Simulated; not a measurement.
Isolated molecules relaxed with PBE0-D4/def2-TZVP; ΔE leaves out vibrations. CCSD(T)/CBS is the MP2 limit (def2-TZVPP, def2-QZVPP) plus CCSD(T) − MP2 in def2-TZVPP, frozen cores. DFT in def2-TZVPP. B3LYP here is the variant with VWN-RPA as its local correlation; programs differ in this. For Se outer-core shells are correlated without core-valence functions, which leaves a few kJ/mol of doubt a bond. Scalar relativity is left out up to krypton. One conformer a species, not always the lowest.

`C[SiH2]B(O)Cl` + `CO[SiH](F)[SeH]` → `CO[SiH](F)[Se]C` + `OB([SiH3])Cl`  (substitution at a C–Si bond)

`C[SiH2]B(O)Cl`:

Z-matrix (Å, degrees):
```
C
Si 1 1.873
H 1 1.092 2 110.0
H 1 1.092 2 111.0 3 -120.1
H 1 1.092 2 110.9 3 119.5
B 2 2.029 1 111.9 3 -57.0
H 2 1.496 1 110.6 3 -178.8
H 2 1.492 1 110.3 3 63.2
Cl 6 1.769 2 118.4 1 44.0
O 6 1.347 2 125.9 1 -136.5
H 10 0.961 6 113.1 2 1.1
```

`CO[SiH](F)[SeH]`:

```xyz
10

C     0.691   -0.686    1.219
O    -0.059   -0.915    0.045
Si   -0.990    0.167   -0.723
F    -1.497   -0.596   -2.018
Se    0.132    2.058   -1.264
H     0.035   -0.561    2.086
H     1.327   -1.556    1.384
H     1.320    0.203    1.121
H    -2.167    0.593    0.066
H     1.206    1.293   -1.916
```

`CO[SiH](F)[Se]C`:

```xyz
13

C    -1.761   -1.324    1.335
O    -0.613   -1.730    0.620
Si    0.255   -0.808   -0.393
F     1.386   -1.765   -0.969
Se    1.108    0.956    0.717
C     1.530    2.015   -0.878
H    -2.591   -1.104    0.655
H    -2.054   -2.144    1.991
H    -1.560   -0.437    1.943
H    -0.519   -0.322   -1.561
H     2.451    1.656   -1.330
H     0.708    1.966   -1.590
H     1.657    3.041   -0.541
```

`OB([SiH3])Cl`:

Cartesian coordinates in Å:
```
O -1.832 -0.230 -0.143
B -0.638 -0.138 0.466
Si 1.064 0.208 -0.571
Cl -0.550 -0.328 2.232
H -2.566 -0.398 0.459
H 0.811 0.347 -2.029
H 2.012 -0.917 -0.346
H 1.700 1.456 -0.066
```

```json
{"level": "PBE-D4", "ΔE (kcal/mol)": "9.9", "difference from CCSD(T)/CBS": "-0.2"}
{"level": "r2SCAN-D4", "ΔE (kcal/mol)": "10.9", "difference from CCSD(T)/CBS": "0.8"}
{"level": "PBE0-D4", "ΔE (kcal/mol)": "10.4", "difference from CCSD(T)/CBS": "0.3"}
{"level": "B3LYP-D4", "ΔE (kcal/mol)": "9.6", "difference from CCSD(T)/CBS": "-0.5"}
{"level": "ωB97X-V", "ΔE (kcal/mol)": "10.2", "difference from CCSD(T)/CBS": "0.1"}
{"level": "ωB97M-V", "ΔE (kcal/mol)": "10.8", "difference from CCSD(T)/CBS": "0.7"}
{"level": "B2PLYP", "ΔE (kcal/mol)": "9.7", "difference from CCSD(T)/CBS": "-0.4"}
{"level": "PBE", "ΔE (kcal/mol)": "10.0", "difference from CCSD(T)/CBS": "-0.1"}
{"level": "r2SCAN", "ΔE (kcal/mol)": "10.9", "difference from CCSD(T)/CBS": "0.8"}
{"level": "PBE0", "ΔE (kcal/mol)": "10.5", "difference from CCSD(T)/CBS": "0.4"}
{"level": "B3LYP", "ΔE (kcal/mol)": "9.7", "difference from CCSD(T)/CBS": "-0.4"}
{"level": "HF/def2-TZVPP", "ΔE (kcal/mol)": "9.5", "difference from CCSD(T)/CBS": "-0.6"}
{"level": "MP2/def2-TZVPP", "ΔE (kcal/mol)": "9.8", "difference from CCSD(T)/CBS": "-0.3"}
{"level": "SCS-MP2/def2-TZVPP", "ΔE (kcal/mol)": "9.2", "difference from CCSD(T)/CBS": "-0.9"}
{"level": "CCSD/def2-TZVPP", "ΔE (kcal/mol)": "9.9", "difference from CCSD(T)/CBS": "-0.2"}
{"level": "CCSD(T)/def2-TZVPP", "ΔE (kcal/mol)": "9.8", "difference from CCSD(T)/CBS": "-0.3"}
{"level": "HF/def2-QZVPP", "ΔE (kcal/mol)": "9.6", "difference from CCSD(T)/CBS": "-0.5"}
{"level": "MP2/def2-QZVPP", "ΔE (kcal/mol)": "10.0", "difference from CCSD(T)/CBS": "-0.1"}
{"level": "SCS-MP2/def2-QZVPP", "ΔE (kcal/mol)": "9.4", "difference from CCSD(T)/CBS": "-0.7"}
{"level": "HF/CBS(def2)", "ΔE (kcal/mol)": "9.6", "difference from CCSD(T)/CBS": "-0.5"}
{"level": "MP2/CBS(def2)", "ΔE (kcal/mol)": "10.1", "difference from CCSD(T)/CBS": "0.0"}
{"level": "CCSD/CBS(def2)", "ΔE (kcal/mol)": "10.3", "difference from CCSD(T)/CBS": "0.2"}
{"level": "CCSD(T)/CBS", "ΔE (kcal/mol)": "10.1", "difference from CCSD(T)/CBS": "0"}
```

Largest T1 diagnostic among the species: 0.013.

CCSD(T)/CBS has its own doubt, a few kJ/mol and more with outer-core shells, so smaller differences from it don't rank the levels.

Wall times of runs on species here (8 to 13 atoms): PBE-D4/def2-TZVPP single point (4 runs), 1.8 to 2.9 s each on 2 to 4 threads, plus one NVIDIA H100 GPU for one of the runs; r2SCAN-D4/def2-TZVPP single point (4 runs), 2.7 to 6 s each on 2 to 4 threads, plus one NVIDIA H100 GPU for one of the runs; wB97X-V/def2-TZVPP single point (4 runs), 3.9 to 8.5 s each on 2 to 4 threads, plus one NVIDIA H100 GPU for one of the runs; wB97M-V/def2-TZVPP single point (4 runs), 8 to 11 s each on 2 to 4 threads, plus one NVIDIA H100 GPU for one of the runs; PBE0-D4/def2-TZVP relaxation (4 runs), 26 s to 1.7 min each on 2 to 4 threads, plus one NVIDIA H100 GPU for one of the runs; PBE0-D4/def2-TZVP vibrational analysis (2 runs), 1.8 to 2 min each on 2 to 4 threads. They ran on various AMD EPYC, Arm Neoverse and Intel Xeon processors. The hosts and some GPUs were shared, and the program was a development build.
